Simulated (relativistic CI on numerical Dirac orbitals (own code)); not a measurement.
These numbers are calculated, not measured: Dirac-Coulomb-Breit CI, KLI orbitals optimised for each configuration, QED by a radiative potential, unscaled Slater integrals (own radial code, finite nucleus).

The strongest absorption lines from the ground level of an ion, among the configurations computed and to levels below about 961 eV (vacuum wavelength in Å, gf): 24.429 (2.3), 24.540 (3.4), 24.648 (4), 25.210 (0.15), 28.691 (0.66), 29.885 (0.98), 42.962 (2.5), 45.243 (0.62).

(1) Which ion is it?
A. Th⁵⁶⁺
B. Hg⁴⁶⁺
C. Th⁵⁸⁺
D. Th⁵⁴⁺

## Answers

(1) A. Th⁵⁶⁺ has 34 electrons and the ground level 4s2 4p4 3P_2; the strongest line goes to 4s2 4p3 4d 3D°_3. The pattern of lines fixes the number of electrons, and along that sequence the line energies rise steadily with the charge (about as its square where n changes within one kind of shell, about linearly where n is kept but much faster in heavy ions where fine structure, which grows about as Z⁴, sets the gap, and irregularly where shells cross), which fixes Z. Configurations outside the model, such as inner-shell arrays, can give stronger lines. At this charge energies of transitions that change n are usually good to better than 1 %, and those within a shell (Δn = 0) to a few per cent.

LS names give the leading component of a level, which can be under half, so a name can repeat, a term be missing and a line seem to break the LS rules.

Timing: the calculation behind this needed 2.4 s on one thread of Arm Neoverse V2. The host was shared with other jobs, which can slow a run.
